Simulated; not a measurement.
Neutral meitnerium, configuration [Rn] 5f14 6d7 7s2 (a chosen configuration; the ground configuration is not known). Method: Dirac Kohn-Sham, BLYP, spin-unpolarised, spherical densities, finite nucleus; open shells fill j = l - 1/2 first; Fermi nuclear charge, rms radius 6.02 fm (estimated from 0.836 A^(1/3) + 0.57 fm); computed with a radial shooting solver on a logarithmic mesh with Libxc functionals.

Unscreened Slater integrals over Kohn-Sham orbitals (eV). Large and small components are both included.

F0(6d5/2,6d5/2): 11.832
F2(6d5/2,6d5/2): 6.0690
F4(6d5/2,6d5/2): 3.9825
F0(6d5/2,6d3/2): 12.377
F2(6d5/2,6d3/2): 6.3561
G2(6d5/2,6d3/2): 6.3196
G4(6d5/2,6d3/2): 4.1636
F0(6d5/2,7s1/2): 10.010
G2(6d5/2,7s1/2): 3.8872
F0(6d5/2,6p3/2): 14.061
F2(6d5/2,6p3/2): 6.6153
G1(6d5/2,6p3/2): 7.3992
G3(6d5/2,6p3/2): 4.6093
F0(6d3/2,6d3/2): 13.004
F2(6d3/2,6d3/2): 6.7509
F0(6d3/2,7s1/2): 10.302
G2(6d3/2,7s1/2): 3.5012
F0(6d3/2,6p3/2): 15.005
F2(6d3/2,6p3/2): 7.4195
G1(6d3/2,6p3/2): 8.7820
G3(6d3/2,6p3/2): 5.4661
F0(7s1/2,7s1/2): 9.0292
F0(7s1/2,6p3/2): 11.069
G1(7s1/2,6p3/2): 1.4981
F0(6p3/2,6p3/2): 18.408
F2(6p3/2,6p3/2): 10.065

Time and hardware: the calculation behind this took 0.19 s of wall time on one thread (processor not recorded).
